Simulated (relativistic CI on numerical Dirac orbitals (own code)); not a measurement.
Radial Dirac CI calculation of Ta49+.

Command:

```sh
python run_levels.py task.json out
```

Input:

```
atom Ta  Z=73  charge=49  electrons=24
nucleus A=181  rms_radius_fm=5.8858
hamiltonian dirac-coulomb  breit=on  qed=on  c_scale=1
orbitals kli  potential=per-configuration
slater_scale 1
correlation none
mixing on
grid step=0.006 r_max=2.6
scf mixing=0.1 start=green max_iterations=150 tolerance=2e-08 node_fill=0.05
configurations
  [Ar] 3d6
  [Ne] 3s2 3p5 3d7
end
```

Output:

```
SCF 1: [Ar] 3d6
 iter      energy (Ha)   residual   last orbital (Ha)
    1    -13505.540353   6.36e+00   -236.94882
    2    -13527.202772   5.71e+00   -228.21516
    3    -13614.953635   2.42e-01   -161.75217
    4    -13615.254142   1.45e-01   -164.14172
    5    -13615.259678   4.10e-03   -162.12562
    6    -13615.259812   1.56e-03   -162.17916
    7    -13615.259813   5.12e-05   -162.15939
    8    -13615.259813   2.71e-05   -162.15960
    9    -13615.259814   2.05e-07   -162.15993
   10    -13615.259814   2.07e-07   -162.15993
   11    -13615.259814   6.07e-11   -162.15993
SCF 2: [Ne] 3s2 3p5 3d7
 iter      energy (Ha)   residual   last orbital (Ha)
    1    -13485.606004   6.39e+00   -236.94882
    2    -13507.713199   5.74e+00   -228.15388
    3    -13597.233929   2.50e-01   -161.33454
    4    -13597.563088   1.27e-01   -163.49859
    5    -13597.571820   5.14e-03   -161.70457
    6    -13597.572009   1.93e-03   -161.77112
    7    -13597.571996   1.10e-04   -161.74710
    8    -13597.571997   4.03e-05   -161.74790
    9    -13597.571998   2.45e-07   -161.74840
   10    -13597.571998   2.61e-07   -161.74840
   11    -13597.571998   1.05e-10   -161.74839
orbital energies (Ha): 2s -531.9573  2p1/2 -513.9533  2p3/2 -466.9323  3s -195.1020  3p1/2 -187.5921  3p3/2 -176.4298  3d3/2 -164.6955  3d5/2 -162.1599
configuration averages (Ha): Dirac-Coulomb, Breit, QED
  3p6 3d6                     -13615.259814   15.092798   11.036569
  3p5 3d7                     -13597.571998   14.966961   11.017294
levels: no., configuration, term, J, E (cm-1), weight
   1 3p6 3d6                3F   4                0.0  0.40
   2 3p6 3d6                3P   2            67735.2  0.40
   3 3p6 3d6                3P   0           213470.7  0.53
   4 3p6 3d6                5D   3           469003.1  0.63
   5 3p6 3d6                5D   4           480642.9  0.45
   6 3p6 3d6                5D   1           511117.3  0.49
   7 3p6 3d6                3H   6           541884.5  0.67
   8 3p6 3d6                3G   5           544524.8  0.61
   9 3p6 3d6                3F   2           607583.7  0.48
  10 3p6 3d6                3D   3           616459.6  0.31
  11 3p6 3d6                3P   0           698393.9  0.69
  12 3p6 3d6                1G   4           727718.0  0.43
  13 3p6 3d6                3D   2           735018.2  0.34
  14 3p6 3d6                3P   1           737691.5  0.63
lowest total energy -13593.349487 Ha
end: converged
```

Against the reference input this run has: grid step 0.006, nuclear radius 5.8858 fm, SCF mixing 0.1. The reference run ends at -13593.736436 Ha with Breit and QED terms. With a changed speed of light or nuclear radius the levels are not those of the real ion, and the QED model is not rescaled.

Run time about 0.16 s of CPU on one thread of Neoverse-V1 (shared host).
